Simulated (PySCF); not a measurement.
# Telling isomers of C$_{7}$H$_{8}$F$_{2}$Si apart by NMR

No relativistic terms, no solvent model, one averaged value for each set of equivalent atoms, one computed conformer. GFN2-xTB geometry; NMR shieldings at PBE0/pcSseg-1/GIAO; PySCF.

Shifts are taken against calculated references (same method and geometry level): ¹H (σ = 31.72 ppm), ¹³C (σ = 186.93 ppm) vs TMS. Splittings of carbon signals by F and P are missing where no couplings were computed. Where no couplings were computed, multiplicities follow the n + 1 count of equivalent neighbours, and m marks all less simple cases (inequivalent or close neighbours, rings, F or P nearby). Shifts are as computed. Against solution values, carbons near 30 ppm lie about +3 ppm off and those near 130 ppm about +5 ppm. Of 1309 compounds with measured shifts, 239 miss one by over three times the rms of a fit or turn the order of signals round; such compounds aren't used in these exercises.

(1) Tabulate the signals of `C#CCC(=C)/C=C(/F)[SiH2]F`, `C#CCC(=C)[SiH2]C=C(F)F`, `C[C@H]1[SiH2]C=C1C#CC(F)F` and their relative energies.

(2) What is the quickest way to tell C#CCC(=C)[SiH2]C=C(F)F from C[C@H]1[SiH2]C=C1C#CC(F)F?

(3) What is the quickest way to tell C#CCC(=C)/C=C(/F)[SiH2]F from C#CCC(=C)[SiH2]C=C(F)F?

(4) What is the quickest way to tell C#CCC(=C)/C=C(/F)[SiH2]F from C[C@H]1[SiH2]C=C1C#CC(F)F?

Answers

(1) 
| SMILES | carbon types | δC | δH | E rel. (kcal/mol) |
| --- | --- | --- | --- | --- |
| C#CCC(=C)/C=C(/F)[SiH2]F | 3×C 2×CH 2×CH2 | 170.5, 145.1, 137.8, 124.1, 86.0, 77.5, 30.4 | 7.58 (m, 1H), 5.49 (m, 1H), 5.43 (m, 2H), 5.43 (m, 1H), 3.17 (d, 2H), 1.56 (t, 1H) | 0.0 |
| C#CCC(=C)[SiH2]C=C(F)F | 3×C 2×CH 2×CH2 | 173.5, 149.7, 137.8, 86.0, 79.3, 67.5, 31.8 | 6.21 (br s, 1H), 5.83 (br s, 1H), 4.94 (d, 2H), 4.11 (m, 1H), 3.22 (d, 2H), 1.66 (t, 1H) | 28.9 |
| C[C@H]1[SiH2]C=C1C#CC(F)F | 3×C 3×CH 1×CH3 | 156.7, 155.1, 111.1, 94.1, 90.7, 35.8, 19.4 | 6.86 (m, 1H), 6.81 (m, 1H), 4.90 (m, 1H), 4.55 (m, 1H), 2.49 (m, 1H), 1.43 (d, 3H) | 23.4 |

Energies are electronic energies at PBE0/pcSseg-1 on these geometries, without zero-point or thermal terms, each for the one conformer computed, which needn't be the lowest.

(2) Both give the same number of carbon signals, but DEPT or the intensities differ. The first has a terminal =CH2 carbon at 137.8 ppm, the second an alkene CH at 155.1 ppm. Their most deshielded carbons lie at 173.5 and 156.7 ppm. In the proton spectra the most deshielded non-exchanging signals are 6.21 (br s, 1H) and 6.86 (m, 1H).

(3) Both give the same number of carbon signals, with the same numbers of each carbon type, so the positions decide. The first has an alkene CH at 137.8 ppm, the second a terminal =CH2 carbon at 137.8 ppm. Their most deshielded carbons lie at 170.5 and 173.5 ppm. In the proton spectra the most deshielded non-exchanging signals are 7.58 (m, 1H) and 6.21 (br s, 1H).

(4) Both give the same number of carbon signals, but DEPT or the intensities differ. The first has a terminal =CH2 carbon at 124.1 ppm, the second a methyl carbon (CH3) at 19.4 ppm. Their most deshielded carbons lie at 170.5 and 156.7 ppm. In the proton spectra the most deshielded non-exchanging signals are 7.58 (m, 1H) and 6.86 (m, 1H).

Timing: 3 timed runs behind this (PBE0/pcSseg-1 NMR shielding; inputs of 18 atoms) needed 77 to 78 s of wall time each, on one thread of Arm Neoverse N1. The hosts were shared with other jobs, which can slow a run.
